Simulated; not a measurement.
CH6AlNSi can be A, `[AlH2][CH]1N[SiH2]1`, or B, `[SiH3][CH]1[NH][AlH]1`.

Isolated molecules relaxed with PBE0-D4/def2-TZVP; ΔE leaves out vibrations. CCSD(T)/CBS is the MP2 limit (def2-TZVPP, def2-QZVPP) plus CCSD(T) − MP2 in def2-TZVPP, frozen cores. Functionals use def2-TZVPP. B3LYP here is the variant with VWN-RPA as its local correlation; programs differ in this.

(1) Which isomer does CCSD(T)/CBS put lower? Give the gap. (Best estimate.)

(2) Give E(B) − E(A) in kJ/mol with MP2/def2-TZVPP, PBE-D4, LDA (SPW92), B2PLYP, B3LYP-D4, r2SCAN-D4, ωB97M-V. (An estimate is asked.)

(3) Does the order hold for the free energy at 298.15 K (harmonic terms from PBE0-D4)? (Estimate.)

Largest T1 diagnostic: 0.014.

Answers

(1) The calculation gave: B, by 10.1 kJ/mol.

(2) The calculation gave: MP2/def2-TZVPP -10.6, PBE-D4 -8.1, LDA (SPW92) -13.3, B2PLYP -11.3, B3LYP-D4 -10.8, r2SCAN-D4 -8.2, ωB97M-V -9.0. None reverses the order clearly.

(3) The program gave: Yes: G(B) − G(A) = -7.2 kJ/mol.

Leaving LDA and LC-ωPBE aside and taking each functional with its dispersion term where it has one, the values, not all of them listed here, spread over 16.7 kJ/mol, from CAM-B3LYP-D4 to B97M-V. LDA lies −5.2 kJ/mol from PBE without D4. At CCSD(T), def2-SVP lies −8.9 kJ/mol from the extrapolated value and def2-TZVPP +0.3 kJ/mol.

Wall times of runs on species here (10 atoms): CCSD(T)/def2-SVP single point (2 runs), 2.7 to 3.1 s each; CAM-B3LYP-D4/def2-TZVPP single point (2 runs), 3.8 to 4.3 s each; wB97M-V/def2-TZVPP single point (2 runs), 12 to 15 s each; PBE0-D4/def2-TZVP vibrational analysis (2 runs), 2.3 to 2.9 min each. They ran on 2 threads of Arm Neoverse V2 or Intel Xeon at 2.6 GHz. The hosts were shared with other jobs. The program was a development build.
